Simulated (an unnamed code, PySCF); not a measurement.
Reaction (SMILES): C[SiH](Cl)N[SiH3] -> C[Si](Cl)N[SiH3] + H atom (the H-Si bond at the site shown breaks; other sites are not compared here)
Structures are relaxed separately at B3LYP-D3(BJ)/def2-TZVP in the unnamed code, one conformer each, not searched for the lowest. Frequencies are from the unnamed code or PySCF.
Geometry of the first species:
```
N
H 1 1.0121
Si 1 1.7175 2 113.86
Si 1 1.7354 2 115.04 3 167.18
H 3 1.4760 1 107.47 2 -24.70
H 4 1.4779 1 107.34 2 -178.44
H 4 1.4823 6 109.61 1 120.16
H 4 1.4825 6 109.26 7 117.87
C 3 1.8566 5 113.03 1 124.16
H 9 1.0905 3 111.19 5 176.61
H 9 1.0911 10 107.94 3 120.83
H 9 1.0919 10 108.47 11 117.56
Cl 3 2.0880 5 105.68 1 -119.20
```

Quantity: bond dissociation energy (enthalpy at 298 K, with B3LYP-D3(BJ) rigid-rotor harmonic-oscillator terms), in eV. Valence correlation only, unless marked. UHF or UKS for open shells. Spin-orbit coupling is left out. No relativistic terms. Basis-set limits of correlation are two-point, X^-3; Hartree-Fock from the larger set. The bracket is a focal-point correction in the basis named.

```csv
level,program,bond dissociation energy (eV),minus last row
PBE0-D3(BJ)/def2-TZVP,unnamed code + dftd3,3.83,-0.26
PBE0-D4/def2-TZVP,unnamed code + dftd4,3.83,-0.26
PBE0-D4/def2-TZVPD,unnamed code + dftd4,3.82,-0.27
PBE0/def2-TZVPD,unnamed code,3.82,-0.27
BHLYP/def2-TZVPD,unnamed code,4.00,-0.09
r2SCAN0-D4/def2-TZVPD,unnamed code + dftd4,3.87,-0.22
r2SCAN0/def2-TZVPD,unnamed code,3.86,-0.23
wB97M-V/def2-TZVPD,unnamed code,4.08,-0.01
B2GP-PLYP-D3(BJ)/def2-TZVPD,unnamed code + dftd3,3.95,-0.14
B2GP-PLYP/def2-TZVPD,unnamed code,3.95,-0.14
CCSD(T)/6-31G,unnamed code,3.20,-0.89
CCSD(T)/cc-pV(T+d)Z,unnamed code,4.02,-0.07
CCSD(T)/cc-pwCVTZ,unnamed code,4.04,-0.05
"RI-MP2/CBS(cc-pV(T+d)Z,cc-pV(Q+d)Z)+[CCSD(T)-MP2]/cc-pV(T+d)Z",unnamed code,4.11,0.02
"CCSD(T)/CBS(cc-pV(T+d)Z,cc-pV(Q+d)Z)",unnamed code,4.09,0.00
```
